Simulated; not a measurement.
Compare A (`C=C(F)[SiH2][SeH]`) with its isomer B (`FC1([SeH])C[SiH2]1`).

Gas-phase electronic energies from the program, PBE0-D4/def2-TZVP geometries. CBS: MP2 limit from def2 TZ/QZ plus the TZ coupled-cluster correction, frozen cores. DFT in def2-TZVPP. B3LYP here is the variant with VWN-RPA as its local correlation; programs differ in this. For Se outer-core shells are correlated without core-valence functions, which leaves a few kJ/mol of doubt a bond. Scalar relativity is left out up to krypton. Each species was taken in one conformer, which may not be the lowest.

A:

```xyz
10

C    -0.3292   -0.8227    1.5623
C     0.1826    0.1772    0.8603
F     1.1904    0.9066    1.3819
Si   -0.3753    0.6876   -0.8539
Se    1.2936    0.5180   -2.3878
H     0.0383   -1.0725    2.5515
H    -1.1376   -1.4089    1.1461
H    -1.5352   -0.1745   -1.1869
H    -0.7462    2.1227   -0.8751
H     1.4188   -0.9335   -2.1985
```

B:

```xyz
10

F    -0.0127    0.4478   -1.9031
C    -0.2515   -0.0422   -0.6441
Se   -1.8576   -1.0913   -0.5187
C     0.9606   -0.7114    0.0034
Si    0.3897    0.8324    0.8705
H    -2.7785    0.0507   -0.4329
H     0.8466   -1.7111    0.4079
H     1.8665   -0.5870   -0.5853
H     1.2287    2.0335    0.6818
H    -0.3920    0.7786    2.1205
```

**Question.** Which isomer does CCSD(T)/CBS put lower? Give the gap. (An estimate is asked.)

**Answer.** The program gave: A, by 36.8 kcal/mol.

**Question.** Give E(B) − E(A) in kcal/mol with MP2/def2-TZVPP, B3LYP, B3LYP-D4, ωB97M-V, r2SCAN-D4, PBE0-D4, B2PLYP. (Estimate.)

**Answer.** The calculation gave: MP2/def2-TZVPP 34.6, B3LYP 38.9, B3LYP-D4 38.2, ωB97M-V 35.6, r2SCAN-D4 35.1, PBE0-D4 34.0, B2PLYP 37.8. None reverses the order clearly.

Largest T1 diagnostic: 0.012.

In def2-TZVPP, CCSD(T) changes the Hartree–Fock value by −9.6 kcal/mol (the triples alone add −0.9 kcal/mol) and MP2 changes it by −11.6 kcal/mol. From PBE to PBE0 (25 % exact exchange), in def2-TZVPP and without D4, E(B) − E(A) moves by +0.8 kcal/mol.

Wall-clock times of runs on species here (10 atoms): PBE0-D4/def2-TZVPP single point (2 runs), 4 to 4.2 s each; B3LYP-D4/def2-TZVPP single point (2 runs), 6.5 s each; B97M-V/def2-TZVPP single point, 12 s; wB97M-V/def2-TZVPP single point (2 runs), 15 s each; PBE0-D4/def2-TZVP vibrational analysis, 3.4 min; CCSD(T)/def2-TZVPP single point (2 runs), 4.4 to 4.7 min each. They ran on 4 threads of Arm Neoverse V1 (where recorded). Some hosts were shared, so the times are rough. The program was a development build.
